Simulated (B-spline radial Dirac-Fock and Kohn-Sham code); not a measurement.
## EELS cross sections of the Pu O1 edge

System: atomic plutonium, configuration [Rn] 5f6 7s2. Model: the first Born approximation with generalised oscillator strengths from a Dirac-Hartree-Slater potential (longitudinal and transverse terms; continuum final states only, so no white lines or fine structure). Program: an atomic code on a B-spline grid. The edge is taken at 350.0 eV (tabulated value).

Generalised oscillator strength df/dE of the whole subshell in 10⁻³ per eV, against momentum transfer:

```
q (1/a₀)  6 eV above  50 eV above  200 eV above  250 eV above
  0.0400       0.456        0.404         0.312         0.287
  0.0527       0.456        0.404         0.312         0.287
  0.0695       0.456        0.405         0.312         0.287
  0.0916       0.457        0.405         0.313         0.287
   0.121       0.457        0.405         0.313         0.287
   0.159       0.458        0.405         0.313         0.287
   0.210       0.460        0.406         0.313         0.287
   0.277       0.463        0.408         0.313         0.288
   0.365       0.468        0.411         0.314         0.289
   0.481       0.479        0.416         0.316         0.290
   0.634       0.499        0.427         0.318         0.292
   0.836       0.543        0.449         0.322         0.296
    1.10       0.638        0.501         0.331         0.304
    1.45       0.852        0.629         0.349         0.317
    1.91        1.32        0.954         0.394         0.347
    2.52        2.18         1.71         0.538         0.428
    3.33        3.22         3.00          1.02         0.708
    4.39        3.27         3.86          2.25          1.58
    5.78        1.61         2.53          3.27          2.76
    7.62       0.213        0.513          1.74          1.86
    10.0     0.00284       0.0136         0.210         0.275
    13.2     0.00275      0.00293       0.00384       0.00461
    17.5     0.00278      0.00383       0.00628       0.00702
    23.0    0.000175     0.000428      0.000744      0.000869
    30.3    4.56e-05     7.00e-05      8.82e-05      9.37e-05
    40.0    2.51e-05     4.21e-05      5.86e-05      6.45e-05
```

As q goes to zero the values tend to the optical oscillator strength. At 250 eV above the edge the largest value on this grid is at q = 5.78 per a₀; a free electron at rest would take up the loss of 600 eV at q = 6.64 per a₀, where the Bethe ridge forms once the loss is well above the edge energy.

Values without a named source are computed, but for edge energies of neutral atoms, which are taken from tables.
